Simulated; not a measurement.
Isolated molecules relaxed with PBE0-D4/def2-TZVP; ΔE leaves out vibrations. CBS: MP2 limit from def2 TZ/QZ plus the TZ coupled-cluster correction, frozen cores. Functionals use def2-TZVPP. Each species was taken in one conformer, which may not be the lowest.

Consider the redistribution: `BC(B)[SiH3]` + `F[SiH2][S][AlH2]` → `B[S][AlH2]` + `BC([SiH3])[SiH2]F`.

| level | ΔE (eV) |
| --- | --- |
| LDA (SPW92) | 0.10 |
| revPBE-D4 | 0.05 |
| PBE-QIDH | 0.03 |
| r2SCAN0 | 0.06 |

Q: What does CCSD(T)/CBS give? (An estimate is asked.)

A: the program gave: +0.02 eV. The listed levels differ from it by 0.08, 0.03, 0.01, 0.04 eV.

Q: What do rigid-rotor, harmonic-oscillator terms from PBE0-D4/def2-TZVP frequencies (298.15 K, 1 bar) make of the CCSD(T)/CBS value? (Best estimate.)

A: the program gave: ΔZPE = -0.02 eV, ΔH = 0.00 eV, ΔS = 3 J/(mol·K), ΔG = -0.01 eV. Modes under 50 cm⁻¹ make the entropy rough.

Largest T1 diagnostic among the species: 0.014.

At CCSD(T), def2-SVP lies −0.15 eV from the extrapolated value and def2-TZVPP −0.04 eV. Leaving LDA and LC-ωPBE aside and taking each functional with its dispersion term where it has one, the values, not all of them listed here, spread over 0.07 eV, from BHLYP-D4 to r2SCAN-D4. LDA lies +0.03 eV from PBE without D4.

CCSD(T)/CBS has its own doubt, a few kJ/mol and more with outer-core shells, so smaller differences from it don't rank the levels.

Wall times of runs on species here (7 to 13 atoms): revPBE-D4/def2-TZVPP single point (4 runs), 1.4 to 2.6 s each; PBE-D4/def2-TZVPP single point (4 runs), 1.9 to 3.7 s each; r2SCAN-D4/def2-TZVPP single point (4 runs), 2.8 to 7.5 s each; PBE0-D4/def2-TZVP vibrational analysis (4 runs), 59 s to 2.9 min each. They ran on 2 to 4 threads of AMD EPYC 9R45 or Arm Neoverse V1 (where recorded). Some hosts were shared, and the program was a development build.
